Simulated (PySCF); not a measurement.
Input for PySCF:
```python
from pyscf import gto, scf, dft, solvent

mol = gto.M(
    atom='''
N    -1.077855    0.313351    0.414143
C     0.389701    0.286506    0.198132
O     0.924193   -0.656649   -0.524472
H    -1.356933   -0.666037    0.485265
H    -1.568101    0.665629   -0.426595
H     0.738272    1.341112    0.049314
''',
    basis='def2-svp',
    charge=-1,
    spin=1,
    verbose=4,
)

mf = dft.UKS(mol)
mf.xc = 'pbe0'
mf = mf.PCM()
mf.with_solvent.method = 'C-PCM'
mf.with_solvent.eps = 46.826
mf.kernel()
mf.analyze()
```

Give the total energy at the level PBE0/def2-SVP, C-PCM(dimethylsulfoxide) run with PySCF.

-169.6046 Eh

Estimate the number of basis functions that PBE0/def2-SVP, C-PCM(dimethylsulfoxide) returns for this input.

57

What <S^2> does PBE0/def2-SVP, C-PCM(dimethylsulfoxide) give?

0.753

These values belong to the state on which the SCF converged, which isn't shown to be the lowest.
